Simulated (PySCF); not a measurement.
B(F)2(Cl)(NH3) (BClF2H3N), SMILES FB(F)Cl.N (of its parts, which are bonded in the computed structure), neutral, multiplicity 1.

The structure is a stationary point at PBE-D3(BJ)/def2-SVP.

These are TDA-M06-2X/def2-SVPD (PySCF) values and carry that method's errors.

Vertical excitations. Gas-phase values at a fixed geometry. State labels are in the subgroup Cs.

```csv
state,symmetry,energy (eV),λ (nm),f,main pairs
S1,A",7.49,166,0.024,HOMO→LUMO 95 %
S2,A',7.59,163,0.064,HOMO−1→LUMO 95 %
S3,A',8.75,142,0.054,HOMO−2→LUMO 94 %
S4,A",8.97,138,0.034,"HOMO→LUMO+3 59 %, HOMO→LUMO+4 23 %, HOMO→LUMO+1 10 %"
S5,A',9.06,137,0.029,"HOMO−1→LUMO+3 50 %, HOMO−1→LUMO+4 27 %, HOMO−1→LUMO+1 9 %"
S6,A",9.15,135,0.000,"HOMO−1→LUMO+2 73 %, HOMO→LUMO+1 12 %"
S7,A',9.23,134,0.004,"HOMO→LUMO+2 62 %, HOMO−1→LUMO+1 16 %, HOMO−1→LUMO+3 13 %"
S8,A",9.23,134,0.027,"HOMO→LUMO+1 51 %, HOMO−1→LUMO+2 22 %, HOMO→LUMO+3 13 %"
S9,A',9.32,133,0.033,"HOMO−1→LUMO+1 41 %, HOMO→LUMO+2 25 %, HOMO−1→LUMO+3 14 %, HOMO−1→LUMO+4 9 %"
S10,A",9.54,130,0.008,"HOMO→LUMO+4 60 %, HOMO→LUMO+1 14 %, HOMO→LUMO+3 13 %"
T1,A",7.47,166,0,HOMO→LUMO 94 %
T2,A',7.51,165,0,HOMO−1→LUMO 93 %
T3,A',8.68,143,0,HOMO−2→LUMO 89 %
T4,A",8.75,142,0,"HOMO→LUMO+3 34 %, HOMO→LUMO+4 31 %, HOMO→LUMO+1 14 %, HOMO→LUMO+14 9 %"
```
Triplets are in the Tamm–Dancoff approximation.
